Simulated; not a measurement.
Species: Pt8+. Configuration: [Xe] 4f14 5d2.

Method: scalar-relativistic Kohn-Sham, r2SCAN, spin-polarised, spherical densities, finite nucleus; open shells are filled with parallel spins first (spin-orbit coupling, left out, can overturn this in heavy ions); meta-GGA in the generalised Kohn-Sham scheme; Fermi nuclear charge, rms radius 5.427 fm; computed with a radial shooting solver on a logarithmic mesh with Libxc functionals.

Energy parts (Ry):
total: -36791.1158
kinetic: 41019.0124
electron-nucleus: -90757.4922
Hartree: 13648.0797
exchange-correlation: -700.7156

Orbitals (lengths in bohr, moments of r in powers of bohr; <r^-3> diverges for s and p1/2; r(90%) holds 90 % of the orbital's charge):
| orbital | occ. | eigenvalue (Ry) | <r^-3> | <r^4> | <r^2> | r(90%) |
|---|---|---|---|---|---|---|
| 1s up | 1 | -5778.851 | - | 4.525e-07 | 0.0004063 | 0.0313 |
| 1s down | 1 | -5778.852 | - | 4.525e-07 | 0.0004063 | 0.0313 |
| 2s up | 1 | -1025.079 | - | 0.00006662 | 0.006201 | 0.112 |
| 2s down | 1 | -1025.054 | - | 0.00006662 | 0.006201 | 0.112 |
| 2p up | 3 | -889.5929 | 24240 | 0.00005372 | 0.005203 | 0.106 |
| 2p down | 3 | -889.5737 | 24250 | 0.00005372 | 0.005203 | 0.106 |
| 3s up | 1 | -248.7380 | - | 0.002408 | 0.03996 | 0.274 |
| 3s down | 1 | -248.7349 | - | 0.002408 | 0.03996 | 0.274 |
| 3p up | 3 | -209.1023 | 5534 | 0.002638 | 0.04100 | 0.281 |
| 3p down | 3 | -209.0973 | 5534 | 0.002638 | 0.04100 | 0.281 |
| 3d up | 5 | -166.0170 | 690.1 | 0.002035 | 0.03402 | 0.264 |
| 3d down | 5 | -166.0025 | 690.0 | 0.002035 | 0.03402 | 0.264 |
| 4s up | 1 | -61.22761 | - | 0.05444 | 0.1942 | 0.594 |
| 4s down | 1 | -61.20842 | - | 0.05447 | 0.1943 | 0.595 |
| 4p up | 3 | -48.16668 | 1318 | 0.07256 | 0.2214 | 0.640 |
| 4p down | 3 | -48.15007 | 1317 | 0.07254 | 0.2214 | 0.640 |
| 4d up | 5 | -32.21453 | 143.6 | 0.1014 | 0.2526 | 0.698 |
| 4d down | 5 | -32.19398 | 143.6 | 0.1011 | 0.2525 | 0.697 |
| 4f up | 7 | -14.50339 | 27.35 | 0.2024 | 0.3164 | 0.822 |
| 4f down | 7 | -14.47107 | 27.44 | 0.1977 | 0.3138 | 0.818 |
| 5s up | 1 | -16.69615 | - | 1.326 | 0.9681 | 1.32 |
| 5s down | 1 | -16.55740 | - | 1.303 | 0.9595 | 1.31 |
| 5p up | 3 | -13.08783 | 242.0 | 2.128 | 1.219 | 1.49 |
| 5p down | 3 | -12.90882 | 246.9 | 2.084 | 1.206 | 1.48 |
| 5d up | 2 | -8.66646 | 20.71 | 4.756 | 1.795 | 1.83 |
| 5d down | 0 | -8.42731 | 21.32 | 4.673 | 1.773 | 1.82 |

The highest occupied level is 5d up at -117.91 eV. The electron density at the nucleus is 2.116e+06 e/bohr^3 (large components only). Spin moment in Bohr magnetons: 2.

Timing: the calculation behind this took 0.28 s of wall time on one thread (processor not recorded).
